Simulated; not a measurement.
A set of 12 reactions (ligand exchange), with CCSD(T)/CBS values in kJ/mol:

```
                                                                                 reaction      ΔE
                      `O[SiH2]N[SiH2]F` + `N[SiH](O)O` → `O[SiH2]N[SiH](O)O` + `N[SiH2]F`    -6.4
`C[CH2][Mg][O][SiH3]` + `[OH][Sc]([OH])[F]` → `[OH][Sc]([F])[O][SiH3]` + `C[CH2][Mg][OH]`    12.4
                              `C[SiH2][SiH2][SiH3]` + `BS` → `BS[SiH2][SiH2][SiH3]` + CH₄   -63.2
                         `C=[C]([SiH3])[InH][Cl]` + `BO` → `BO[SiH3]` + `C=[CH][InH][Cl]`   -72.1
                                    `[GeH3][S][SiH2]I` + HCl → `Cl[SiH2]I` + `[SH][GeH3]`   -25.0
                                              `C[Si](C)(N)O` + H₂S → `C[Si](N)(O)S` + CH₄   -69.3
                           `[CH3][V](=[O])([F])[F]` + HCl → `[O]=[V]([F])([F])[Cl]` + CH₄  -120.8
                         `[OH][Ti]([F])([Cl])[I]` + NH₃ → `[NH2][Ti]([OH])([F])[Cl]` + HI    68.8
                  `O[SiH2]/C=C/[SiH3]` + `C=C[SiH2]N` → `C=C[SiH2]N[SiH2]O` + `C=C[SiH3]`   -77.6
                    `[NH2][Zr]([OH])([F])[Cl]` + `CCO` → `CC[O][Zr]([OH])([F])[Cl]` + NH₃   -84.5
                               `[SiH3][SiH2]SS` + `CC[SeH]` → `CC[Se][SiH3]` + `[SiH3]SS`   -57.6
               `[AlH2][O]C[SeH]` + `[SiH3][AlH][SH]` → `[AlH2][S][AlH][SiH3]` + `OC[SeH]`    28.6
```

Gas-phase electronic energies from the program, PBE0-D4/def2-TZVP geometries. CCSD(T)/CBS is the MP2 limit (def2-TZVPP, def2-QZVPP) plus CCSD(T) − MP2 in def2-TZVPP, frozen cores. This one scheme is used for every species. DFT in def2-TZVPP. B3LYP here is the variant with VWN-RPA as its local correlation; programs differ in this. Elements past krypton have def2 core potentials. For Ge, I, In, Mg, Sc, Se, Ti, V, Zr outer-core shells are correlated without core-valence functions, which leaves a few kJ/mol of doubt a bond. Scalar relativity is left out up to krypton. Each species was taken in one conformer, which may not be the lowest. Close contacts that the SMILES don't draw, and that count in the energies: Se···Al 2.66 Å in `[AlH2][O]C[SeH]`; H···Al 2.01 Å in `[AlH2][S][AlH][SiH3]`.

(1) Give the mean, mean absolute and largest difference (level minus CCSD(T)/CBS, kJ/mol) for: PBE-D4, r2SCAN-D4, B3LYP-D4, ωB97X-V, B2PLYP, r2SCAN, PBE0, HF/def2-TZVPP, MP2/def2-TZVPP, CCSD(T)/def2-TZVPP, SCS-MP2/def2-QZVPP, HF/CBS(def2), MP2/CBS(def2), CCSD/CBS(def2). (Best estimate.)

The largest T1 diagnostic in the set is 0.032, for `[O]=[V]([F])([F])[Cl]` (customary mark 0.02).

CCSD(T)/CBS is a level of theory with its own doubt, and the functionals carry their triple-zeta basis error, so these figures describe this set and don't rank the functionals.

Answers

(1) The calculation gave: 
| level | mean | mean absolute | largest |
| --- | --- | --- | --- |
| PBE-D4 | 1.0 | 6.4 | -21.8 |
| r2SCAN-D4 | -1.5 | 4.5 | -24.3 |
| B3LYP-D4 | -1.5 | 3.7 | -15.1 |
| ωB97X-V | -1.3 | 3.5 | -9.9 |
| B2PLYP | -1.9 | 5.9 | -30.7 |
| r2SCAN | -1.3 | 4.9 | -24.5 |
| PBE0 | 1.0 | 5.0 | -11.8 |
| HF/def2-TZVPP | -2.3 | 9.2 | -27.1 |
| MP2/def2-TZVPP | -3.6 | 6.8 | -44.3 |
| CCSD(T)/def2-TZVPP | 0.3 | 2.1 | -4.5 |
| SCS-MP2/def2-QZVPP | -3.1 | 5.0 | -27.8 |
| HF/CBS(def2) | -2.5 | 9.6 | -28.9 |
| MP2/CBS(def2) | -3.9 | 7.3 | -39.8 |
| CCSD/CBS(def2) | 0.2 | 3.3 | 12.8 |

Wall-clock times of runs on species here (2 to 15 atoms): PBE-D4/def2-TZVPP single point (44 runs), 0.2 to 7 s each on 2 to 4 threads, plus one NVIDIA H100 GPU for 4 of the runs; B3LYP-D4/def2-TZVPP single point (44 runs), 0.25 to 13 s each on 2 to 4 threads, plus one NVIDIA H100 GPU for 4 of the runs; wB97X-V/def2-TZVPP single point (44 runs), 0.45 to 20 s each on 2 to 4 threads, plus one NVIDIA H100 GPU for 4 of the runs; CCSD(T)/def2-QZVPP single point (9 runs), 0.95 to 37 s each on 2 threads, plus one NVIDIA H100 GPU for 2 of the runs; PBE0-D4/def2-TZVP relaxation (44 runs), 0.6 s to 2.3 min each on 2 to 4 threads, plus one NVIDIA H100 GPU for 4 of the runs; PBE0-D4/def2-TZVP vibrational analysis (42 runs), 1.5 s to 5.3 min each on 2 to 4 threads, plus one NVIDIA H100 GPU for 3 of the runs. They ran on various AMD EPYC, Arm Neoverse and Intel Xeon processors (where recorded). Some hosts and some GPUs were shared with other jobs. The program was a development build.
